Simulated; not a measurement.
`[Cu][I]` → Cu• + I•  (atomization)

Isolated molecules relaxed with PBE0-D4/def2-TZVP; ΔE leaves out vibrations. CBS: MP2 limit from def2 TZ/QZ plus the TZ coupled-cluster correction, frozen cores. Functionals use def2-TZVPP. B3LYP here is the variant with VWN-RPA as its local correlation; programs differ in this. HSE06 is defined as in plane-wave codes. No spin–orbit coupling; open shells (•) take unrestricted orbitals. Spin–orbit coupling would lower the free atoms: strongly for I. def2 core potentials past Kr. For I outer-core shells are correlated without core-valence functions, so the limit isn't a true one: a few kJ/mol of doubt a bond, and 10 to 20 or more in all where bonds break to atoms. Scalar relativity is left out up to krypton.

| level | ΔE (eV) | difference from CCSD(T)/CBS |
| --- | --- | --- |
| B3LYP-D4 | 2.86 | -0.37 |
| r2SCANh-D4 | 3.04 | -0.19 |
| BHLYP-D4 | 2.82 | -0.41 |
| CAM-B3LYP-D4 | 2.89 | -0.34 |
| ωB97X-V | 3.08 | -0.15 |
| ωB97M-V | 3.05 | -0.18 |
| PBE-QIDH | 3.10 | -0.13 |
| PBE | 3.03 | -0.20 |
| r2SCAN0 | 2.99 | -0.24 |
| HSE06 | 2.98 | -0.25 |
| BHLYP | 2.74 | -0.49 |
| MP2/def2-SVP | 3.05 | -0.18 |
| CCSD(T)/def2-SVP | 2.91 | -0.32 |
| CCSD(T)/def2-QZVPP | 3.10 | -0.13 |
| MP2/CBS(def2) | 3.43 | 0.20 |
| CCSD/CBS(def2) | 3.13 | -0.10 |
| CCSD(T)/CBS | 3.23 | 0 |

Largest T1 diagnostic among the species: 0.022.

From BLYP to BHLYP (50 % exact exchange), in def2-TZVPP and without D4, ΔE moves by −0.03 eV: exact exchange takes away binding that semilocal exchange gives to molecules. Leaving LDA and LC-ωPBE aside and taking each functional with its dispersion term where it has one, the values spread over 0.27 eV, from BHLYP-D4 to PBE-QIDH. LDA lies +0.57 eV from PBE without D4, its usual overbinding.

For atomizations the MP2-based limit and the directly extrapolated one differ by several kJ/mol either way, and by 10 to 25 for some Ge, Se and Sn compounds, so smaller differences from it don't rank the levels.

Wall-clock times of runs on species here (2 atoms): LC-wPBE/def2-TZVPP single point, 1.2 s; PBE0-D4/def2-TZVPP single point, 1.3 s; B3LYP-D4/def2-TZVPP single point, 1.5 s; wB97X-V/def2-TZVPP single point, 2.8 s; wB97M-V/def2-TZVPP single point, 4.1 s; PBE0-D4/def2-TZVP vibrational analysis, 19 s. They ran on 2 threads of AMD EPYC 7R13. The hosts were shared with other jobs. The program was a development build.
